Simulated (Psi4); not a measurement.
C4H9O (SMILES CC(C)(C)[O]), doublet, at a GFN2-xTB geometry.

Input for Psi4:
```
memory 2 GB

molecule mol {
0 2
C     1.101851    0.089524   -1.006600
C     0.017726   -0.037210    0.142734
C    -1.001386   -1.099861   -0.335568
C    -0.655913    1.351639    0.260624
O     0.674743   -0.392709    1.223802
H     0.601904    0.382948   -1.923436
H     1.832732    0.834838   -0.710337
H     1.592325   -0.871110   -1.125215
H    -1.450055   -0.807292   -1.280409
H    -1.778000   -1.195270    0.419622
H    -0.512698   -2.064113   -0.445493
H     0.073641    2.096590    0.566369
H    -1.104467    1.645022   -0.684019
H    -1.426992    1.295512    1.025368
}

set {
  basis 6-31g**
  reference uhf
  freeze_core true
}

energy('mp2')
print_variables()
```

Problem. What does this run give for the SCF-reference <S^2>, nuclear repulsion energy, total energy, number of basis functions?

Solution. 
The SCF-reference <S^2> is 0.760. The nuclear repulsion energy is 190.1548 Eh and the total energy is -232.2654 Eh. The number of basis functions is 120.

These values belong to the state on which the SCF converged, which isn't shown to be the lowest.
